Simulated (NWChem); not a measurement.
|  | SMILES | formula | geometry optimised at |
|---|---|---|---|
| A | F/C=C\Cl | C2H2ClF | B3LYP/6-31G* (spherical d) |
| B | FC=C1[SiH2]O[SiH2]1 | C2H5FOSi2 | B3LYP/6-31G* (spherical d) |
| C | [OH][Ca][SH] | CaH2SO | PBE0/def2-SVP |
| D | O=C[SiH2]Cl | CH3ClOSi | PBE-D3(BJ)/def2-SVP |

### Question
Rank by static isotropic polarisability, lowest first, as NWChem gives it at PBE0/6-31+G*. Flexible species stand in one conformer each, which need not be the lowest.

### Answer
A (35.6 bohr³), C (46.4 bohr³), D (50.0 bohr³), B (71.8 bohr³)
